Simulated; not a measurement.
Saddle point of CH₇BO₂S, singlet (BH₃SO₂ ([OH][B]([OH])[SH]) + CH₄ → CH₅BO₂ ([CH3][B]([OH])[OH]) + H₂S; bonds formed: B1–C6, S2–H5; bonds broken: B1–S2, H5–C6), PBE0-D4/def2-TZVP structure:

```tsv
atom	x (Å)	y (Å)	z (Å)
B1	-0.3589	-0.2804	-0.1662
S2	1.0920	0.1802	-1.7337
O3	-0.1167	-1.5567	0.3195
O4	-1.5821	0.1755	-0.6510
H5	0.7226	0.6519	-0.1428
C6	0.1690	0.8274	1.1041
H7	1.9837	-0.7201	-1.2921
H8	-0.6265	-2.2179	-0.1531
H9	-1.7302	-0.0498	-1.5710
H10	1.0327	0.5157	1.6885
H11	0.1535	1.9060	0.9431
H12	-0.7392	0.5680	1.6547
```

Energies are electronic, without zero-point energy. Barriers and step energies count from the start structure reached by relaxing down the imaginary mode; all methods use the PBE0-D4 structures, on which another method's saddle can fall below an end. Basis: def2-TZVPP, with def2-QZVPP for the basis limit; cores frozen in the correlated methods. B3LYP uses VWN-RPA correlation. Extrapolation: Hartree–Fock as exp(−7.88 √X), correlation as X^−2.97.

```tsv
method	barrier (eV)	step energy (eV)
SPW92	1.820	0.502
PBE-D4	2.228	0.581
BLYP-D4	2.510	0.572
r2SCAN-D4	2.378	0.621
B97M-V	2.592	0.607
PBE0-D4	?	0.591
B3LYP-D4	?	0.578
r2SCAN0-D4	2.491	0.615
BHLYP-D4	?	0.588
CAM-B3LYP-D4	2.699	0.553
wB97X-V	2.651	0.580
wB97M-V	2.598	0.562
B2PLYP	2.697	0.578
PBE-QIDH	2.539	0.599
RPA on PBE	2.673	0.552
HF	3.519	0.611
MP2	2.554	0.613
CCSD	2.809	0.560
CCSD(T)	2.664	0.569
```

**Question.** Fill in the withheld barriers. (Judge from chemistry; the value comes from the calculation.)

**Answer.** The calculation gives: PBE0-D4 2.400; BHLYP-D4 2.863; B3LYP-D4 2.634 eV. Each is the energy of the saddle less that of the start structure, by the same method.

For comparison, the barrier by CCSD(T) at an estimated basis limit (MP2 extrapolated from triple and quadruple zeta, plus CCSD(T) − MP2 in triple zeta) is 2.643 eV.

The T1 diagnostic stays at or below 0.012. The end structure is not quite a true minimum (one mode of 51i cm⁻¹).

Labels in which every atom is bracketed show which atoms are joined, not bond orders.

For scale, one of the runs: CCSD(T)/def2-TZVPP, 264 basis functions, launched by `dft run in.yaml --threads 8 --pin off --events-out ev --progress --plain --max-ram 19148MiB`. Hardware: 8 CPU threads of an Arm Neoverse V2, shared host. Wall time 110 s; peak host memory 6.7 GiB.
